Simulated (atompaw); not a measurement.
# germanium: PAW (atompaw) pseudisation with PBE, scalar-relativistic reference atom.

Ge (Z = 32), PAW, made with atompaw 4.2.0.5 (PBE, scalar-relativistic). Core [Ar], reference 3d10 4s1.75 4p2.25. Waves: 4s (bound); 4s channel at 1.3 Ry; 4p (bound); 4p channel at 0.05 Ry; 3d (bound); 3d channel at 0.75 Ry. Local part: troulliermartins scheme with l = 3 at -0.5 Ry, radius 1.70 bohr. Core correction: smooth core density matched at 0.95 bohr. Augmentation charge: sinc compensation charge, radius 1.70 bohr; PAW radius 1.90 bohr; waves and projectors: bloechl.

All-electron outer shells of the reference configuration (PBE, scalar-relativistic, ld1.x):

```json
{"shell": "3s", "level (eV)": "-168.95", "outermost node (bohr)": "0.26", "outermost maximum (bohr)": "0.54"}
{"shell": "3p", "level (eV)": "-116.08", "outermost node (bohr)": "0.23", "outermost maximum (bohr)": "0.54"}
{"shell": "3d", "level (eV)": "-29.76", "outermost node (bohr)": "–", "outermost maximum (bohr)": "0.50"}
{"shell": "4s", "level (eV)": "-11.98", "outermost node (bohr)": "0.77", "outermost maximum (bohr)": "1.73"}
{"shell": "4p", "level (eV)": "-4.07", "outermost node (bohr)": "0.82", "outermost maximum (bohr)": "2.19"}
```

**Question.** Does the generator finish with these settings?

**Answer.** No. atompaw 4.2.0.5 stopped with "atompaw: The overlap operator has at least one negative eigenvalue!": the overlap operator built from these waves and projectors is not positive definite.

Timing: the atompaw run behind this lasted 11 s of wall time on one thread (processor not recorded).
